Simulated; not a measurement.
Problem. Calculated with a radial shooting solver on a logarithmic mesh with Libxc functionals: scalar-relativistic Kohn-Sham, SCAN, spin-polarised, spherical densities, finite nucleus; open shells are filled with parallel spins first (spin-orbit coupling, left out, can overturn this in heavy ions); meta-GGA in the generalised Kohn-Sham scheme; Fermi nuclear charge, rms radius of each element as measured or else 0.836 A^(1/3) + 0.57 fm. Each species is in its NIST ground configuration. Rank Rn+, Fr+, Po+, At+, Bi+, Pb+, Tl+ by mean radius of the outermost orbital (bohr), largest first.

Solution. Pb+ 2.97, Bi+ 2.75, Po+ 2.58, At+ 2.48, Tl+ 2.37, Rn+ 2.35, Fr+ 2.23.

Cost: 14 timed runs behind this took 0.28 to 0.48 s of wall time each (median 0.39 s), on one thread (processor not recorded).
